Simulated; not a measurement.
Exchange energies: the exact (Fock) value of the Kohn-Sham orbitals and density-functional approximations, as 100 (|E| - |E exact|)/|E exact|, negative where the magnitude is too small. Species: Th22+ [Xe] 4f14; Xe3+ [Kr] 4d10 5s2 5p3; Os3+ [Xe] 4f14 5d5; Cl5+ [Ne] 3s2. Calculated with a radial shooting solver on a logarithmic mesh with Libxc functionals: non-relativistic Kohn-Sham, PBE, spin-polarised, spherical densities, point nucleus. Every spin shell is full or empty, so the densities are truly spherical. Functionals are evaluated on that one density, not self-consistently.

| functional | Th22+ | Xe3+ | Os3+ | Cl5+ |
|---|---|---|---|---|
| exact (hartree) | -397.417 | -178.151 | -316.204 | -25.3723 |
| LDA | -3.77 | -4.73 | -3.84 | -8.13 |
| B88 | +0.04 | +0.01 | +0.13 | +0.03 |
| PBEsol | -1.79 | -2.22 | -1.77 | -3.54 |
| revPBE | -0.27 | -0.30 | -0.19 | -0.08 |
| RPBE | -0.24 | -0.25 | -0.16 | +0.08 |
| PW91 | +0.01 | -0.02 | +0.11 | -0.11 |
| PW86 | -0.42 | -0.24 | -0.30 | +0.57 |
| AM05 | -3.56 | -4.42 | -3.63 | -7.07 |
| SOGGA | -1.80 | -2.23 | -1.78 | -3.58 |
| B86b | -0.03 | -0.02 | +0.07 | +0.12 |
| APBE | +0.21 | +0.28 | +0.32 | +0.64 |
| TPSS | -0.47 | -0.32 | -0.35 | +0.24 |
| revTPSS | -0.93 | -0.94 | -0.84 | -0.45 |
| r2SCAN | -0.22 | -0.13 | -0.12 | -0.04 |
| Tao-Mo | -0.86 | -0.83 | -0.77 | -0.12 |

Cost: 4 timed runs behind this took 0.17 to 0.42 s of wall time each, on one thread (processor not recorded).
